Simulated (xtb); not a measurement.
FIn, charge +1, doublet, geometry from GFN2-xTB (such geometries of metal compounds can be far from the true shape) (a state made from the parent by changing its charge; the spin is typed, not shown lowest); GFN2-xTB with ALPB(water) (xtb 6.7.1).

A correct input:

xtb was given this input:
```
$ xtb mol.xyz --gfn 2 --chrg 1 --uhf 1 --alpb water --json

# file mol.xyz
2

In    -0.00000000    -0.00000000    -0.35495561
F      0.00000000     0.00000000     1.93253608
```

It converges to -5.56792 Eh.

Edit:
```diff
-$ xtb mol.xyz --gfn 2 --chrg 1 --uhf 1 --alpb water --json
+$ xtb mol.xyz --gfn 2 --chrg 1 --uhf 2 --alpb water --json
```

Task: What happens when this is run?

Result: --uhf was given the multiplicity, not the number of unpaired electrons. The program accepts it and gives the same energy as the correct input, -5.56792 Eh, so here the slip does no harm.

Edit:
```diff
 2
-
```

Task: What happens when this is run?

Result: The XYZ file lacks its comment line. The program stops before any SCF cycle: `-1- Error: Atom number missmatch in xyz file`.

Edit:
```diff
-F      0.00000000     0.00000000     1.93253608
+F     0.00000000    0.00000000    0.67441565
```

Task: What happens when this is run?

Result: Atom 2 was placed far too close to atom 1. The run ends without an error, but with the wrong result: -2.29278 Eh against -5.56792 Eh for the correct input (3.28 Eh). Signs: gap 11.22 eV in place of 8.57 eV; gradient norm 17.350 Eh/bohr in place of 0.001 Eh/bohr.

Edit:
```diff
-$ xtb mol.xyz --gfn 2 --chrg 1 --uhf 1 --alpb water --json
+$ xtb mol.xyz --gfn 2 --chrg 1 --uhf 1 --alpb water --solvent --json
```

Task: What happens when this is run?

Result: An option is misspelt. The program ignores the option; the run is otherwise unchanged.
